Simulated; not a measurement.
`OB(O)c1ccc[nH]1` + `CF` → `OB(O)CF` + `c1cc[nH]c1`  (formal exchange of groups at a B–C bond)

Isolated molecules relaxed with PBE0-D4/def2-TZVP; ΔE leaves out vibrations. CBS: MP2 limit from def2 TZ/QZ plus the TZ coupled-cluster correction, frozen cores. This one scheme is used for every species. Functionals use def2-TZVPP. One conformer a species, not always the lowest.

Q: Is it downhill or uphill in electronic energy at CCSD(T)/CBS, and by how much? (An estimate is asked.)

A: Computed: Uphill: ΔE = +0.62 eV.

Q: What do these levels give: PBE-D4, r2SCAN, PBE0, HF/def2-TZVPP, SCS-MP2/def2-QZVPP, MP2/CBS(def2)? (Estimate.)

A: The calculation gave: PBE-D4 0.62, r2SCAN 0.62, PBE0 0.59, HF/def2-TZVPP 0.57, SCS-MP2/def2-QZVPP 0.65, MP2/CBS(def2) 0.68 eV.

Largest T1 diagnostic among the species: 0.012.

In def2-TZVPP, CCSD(T) changes the Hartree–Fock value by +0.06 eV (the triples alone add +0.03 eV) and MP2 changes it by +0.12 eV. The D4 term adds +0.06 eV with B3LYP and +0.04 eV with PBE0; it sums over pairs of atoms, weighted by their polarisabilities, and B3LYP, whose exchange is more repulsive, gets the larger term.

B3LYP here is the variant with VWN-RPA as its local correlation; programs differ in this.

Wall times of runs on species here (5 to 14 atoms): PBE0-D4/def2-TZVPP single point (4 runs), 0.55 to 3.3 s each on 2 threads, plus one NVIDIA H100 GPU for one of the runs; PBE0-D4/def2-TZVP vibrational analysis (3 runs), 7.5 s to 2.3 min each on 2 threads. They ran on AMD EPYC 7R13 or Arm Neoverse V1 (where recorded). Some hosts and some GPUs were shared, and the program was a development build.
